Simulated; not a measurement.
Harmonic frequencies (cm⁻¹) at PBE0-D4/def2-TZVP from the program: 65, 106, 155, 335, 365, 511, 516, 573, 580, 882, 971, 1088, 1126, 1151, 1155, 1171, 1255, 1303, 1391, 1391, 1424, 1446, 1457, 3088, 3096, 3100, 3150.

Each molecule was computed in one conformer, which needn't be the lowest.

(1) Which molecule is it?
A. `Fc1ccccc1`
B. `FCC#CC(F)F`
C. `CC#CCF`
D. `FC(F)CC(F)F`

## Answers

(1) D.

Wall-clock times of runs on species here: PBE0-D4/def2-TZVP vibrational analysis (4 runs), 74 s to 4.7 min each. They ran on 2 to 4 threads of various AMD EPYC, Arm Neoverse and Intel Xeon processors (where recorded). Some shared hosts; development build.
